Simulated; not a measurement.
Exchange energies: the exact (Fock) value of the Kohn-Sham orbitals and density-functional approximations, in hartree. Species: Tc [Kr] 4d5 5s2; Sb4+ [Kr] 4d10 5s1; Fr4+ [Hg] 6p3. Calculated with a radial shooting solver on a logarithmic mesh with Libxc functionals: non-relativistic Kohn-Sham, PBE, spin-polarised, spherical densities, point nucleus. Every spin shell is full or empty, so the densities are truly spherical. Functionals are evaluated on that one density, not self-consistently.

functional        Tc      Sb4+      Fr4+
exact       -124.292  -162.684  -393.276
LDA          -117.90   -154.77   -378.69
B88          -124.37   -162.68   -393.37
revPBE       -123.99   -162.18   -392.11
RPBE         -124.06   -162.27   -392.23
G96          -124.73   -163.22   -394.97
EV93         -124.09   -162.19   -391.05
TPSS         -124.05   -162.18   -391.38
Tao-Mo       -123.38   -161.33   -389.86

Run times: 3 timed runs behind this took 0.21 to 0.3 s of wall time each, on one thread (processor not recorded).
